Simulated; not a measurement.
Consider the redistribution: `[CH3][Zn][Br]` + `O[CH2][SnH]([F])[Cl]` → `[CH3][Zn][CH2]O` + `[F][SnH]([Cl])[Br]`.

Computed with an electronic-structure code on PBE0-D4/def2-TZVP structures; ΔE is electronic, products minus reactants. CCSD(T)/CBS adds triple-zeta CCSD(T) − MP2 to the extrapolated MP2 energy (def2 sets, frozen cores). Functionals use def2-TZVPP. Elements past krypton have def2 core potentials. For Br, Sn outer-core shells are correlated without core-valence functions, which leaves a few kJ/mol of doubt a bond. Scalar relativity is left out up to krypton. Each species was taken in one conformer, which may not be the lowest.

(1) Is it downhill or uphill in electronic energy at CCSD(T)/CBS, and by how much? (Best estimate.)

(2) What do these levels give: PBE-D4, r2SCAN-D4, ωB97M-V, B2PLYP, r2SCAN, PBE0, HF/def2-TZVPP, SCS-MP2/def2-TZVPP, CCSD/def2-TZVPP, HF/def2-QZVPP, SCS-MP2/def2-QZVPP, MP2/CBS(def2)? (Best estimate.)

Largest T1 diagnostic among the species: 0.013.

Results:

(1) The program gave: Uphill: ΔE = +89.5 kJ/mol.

(2) The program gave: PBE-D4 74.8, r2SCAN-D4 81.4, ωB97M-V 86.7, B2PLYP 85.8, r2SCAN 81.2, PBE0 85.9, HF/def2-TZVPP 111.8, SCS-MP2/def2-TZVPP 89.2, CCSD/def2-TZVPP 94.0, HF/def2-QZVPP 111.1, SCS-MP2/def2-QZVPP 88.8, MP2/CBS(def2) 87.3 kJ/mol.

In def2-TZVPP, CCSD(T) changes the Hartree–Fock value by −21.9 kJ/mol (the triples alone add −4.0 kJ/mol) and MP2 by −24.1 kJ/mol. From PBE to PBE0 (25 % exact exchange), in def2-TZVPP and without D4, ΔE moves by +10.9 kJ/mol.

Wall times of runs on species here (5 to 10 atoms): PBE-D4/def2-TZVPP single point (4 runs), 1.6 to 3 s each; B97M-V/def2-TZVPP single point (2 runs), 6.5 to 11 s each; MP2/def2-QZVPP single point (2 runs), 18 to 19 s each; CCSD(T)/def2-TZVPP single point (2 runs), 2.4 to 3.9 min each. They ran on 4 threads of Arm Neoverse N1 or Arm Neoverse V1. The hosts were shared with other jobs. The program was a development build.
